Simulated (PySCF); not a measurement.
Some cells of this table were withheld.

```
no.            species (SMILES)  atoms  electrons  dipole moment (D)  HOMO energy (eV)  LUMO energy (eV)  smallest rotational constant (GHz)
  1             CC(C)C1=CCC=CC1     23         68               0.25                 ?              0.60                               0.964
  2           C=C(C#CC)C(C)(C)C     23         68               0.74             -6.57             -0.33                               0.852
  3              CC#CP(C)CC(C)C     24         78               1.62             -6.38              0.43                                   ?
  4            CC1=C(C(C)C)PCC1     24         78               1.72             -6.36              0.31                               0.860
  5             CCC1=C(C)CCC=C1     23         68               0.52                 ?             -0.44                               0.995
  6              C=CCP(C)C1CCC1     24         78               1.21             -6.56              0.30                               0.627
  7             C#CCP(=C)(CC)CC     24         78               3.08             -5.17              0.70                               0.962
  8       CC(C)(C)[SiH2]S[SiH3]     21         82               1.26                 ?              0.03                               0.648
  9  CC[Si@H](C#N)[SiH2]C(Cl)Cl     18        102               4.17             -8.27             -1.35                               0.368
 10            CO/C=P\c1ccccc1C     22         88               2.87             -6.24             -1.06                               0.587
 11                [C-]#[N+]C#N      4         26               0.92            -10.42                 ?                               5.286
```

Levels: PBE0/pcSseg-1 for dipole moment, HOMO energy and LUMO energy; GFN2-xTB for smallest rotational constant. Geometries: GFN2-xTB. Species are written as SMILES; each is one conformer at its optimised geometry, gas phase, non-relativistic unless stated. Electronic properties by PySCF.

The conformers computed, where there is a choice (atom-mapped SMILES and torsion angles):
- `[CH3:1][CH:2]([CH3:3])[C:4]1=[CH:5][CH2:6][CH:7]=[CH:8][CH2:9]1`: C1–C2–C4–C5 -127°
- `[CH2:1]=[C:2]([C:3]#[C:4][CH3:5])[C:6]([CH3:7])([CH3:8])[CH3:9]`: C1–C2–C6–C7 0°
- `[CH3:1][C:2]#[C:3][P:4]([CH3:5])[CH2:6][CH:7]([CH3:8])[CH3:9]`: C3–P4–C6–C7 78°, P4–C6–C7–C8 -170°
- `[CH3:1][CH2:2][C:3]1=[C:4]([CH3:5])[CH2:6][CH2:7][CH:8]=[CH:9]1`: C1–C2–C3–C4 89°
- `[CH2:1]=[CH:2][CH2:3][P:4]([CH3:5])[CH:6]1[CH2:7][CH2:8][CH2:9]1`: C1–C2–C3–P4 -112°, C2–C3–P4–C5 74°, C3–P4–C6–C7 79°
- `[CH:1]#[C:2][CH2:3][P:4](=[CH2:5])([CH2:6][CH3:7])[CH2:8][CH3:9]`: C2–C3–P4–C5 -148°, C3–P4–C6–C7 -69°, C3–P4–C8–C9 -59°
- `[CH3:1][C:2]([CH3:3])([CH3:4])[SiH2:5][S:6][SiH3:7]`: C1–C2–Si5–S6 180°, C2–Si5–S6–Si7 180°
- `[CH3:1][CH2:2][Si@H:3]([C:4]#[N:5])[SiH2:6][CH:7]([Cl:8])[Cl:9]`: C1–C2–Si3–C4 -58°, C2–Si3–Si6–C7 166°, Si3–Si6–C7–Cl8 177°
- `[CH3:1][O:2]/[CH:3]=[P:4]\[c:5]1[cH:6][cH:7][cH:8][cH:9][c:10]1[CH3:11]`: C1–O2–C3–P4 177°, C3–P4–C5–C6 67°

The conformers of `CC1=C(C(C)C)PCC1` aren't listed.

**Question.** Row 1: the HOMO energy?

**Answer.** -6.55 eV.

**Question.** What is the smallest rotational constant in row 3?

**Answer.** 0.622 GHz.

**Question.** What is the HOMO energy in row 5?

**Answer.** -5.81 eV.

**Question.** What is the HOMO energy in row 8?

**Answer.** -7.19 eV.

**Question.** What is the LUMO energy in row 11?

**Answer.** -2.13 eV.

**Question.** In the completed table, which rows hold the lowest and the highest smallest rotational constant, and what is the mean?

**Answer.** Row 9 the lowest (0.368 GHz), row 11 the highest (5.286 GHz); the mean over the 11 rows is 1.161 GHz.

**Question.** In the completed table, which rows hold the lowest and the highest LUMO energy, and what is the mean?

**Answer.** Row 11 the lowest (-2.13 eV), row 7 the highest (0.70 eV); the mean over the 11 rows is -0.27 eV.

**Question.** What is the HOMO–LUMO gap, row by row?

**Answer.** row 1: 7.15, row 2: 6.24, row 3: 6.81, row 4: 6.67, row 5: 5.37, row 6: 6.86, row 7: 5.87, row 8: 7.22, row 9: 6.92, row 10: 5.18, row 11: 8.29 eV.

Run times: 11 timed runs behind this (PBE0/pcSseg-1 NMR shielding; inputs of 4 to 24 atoms) needed 4 s to 1.9 min of wall time each (median 50 s), on one thread of various AMD EPYC, Arm Neoverse and Intel Xeon processors (where recorded). Some hosts were shared, so the times are rough.
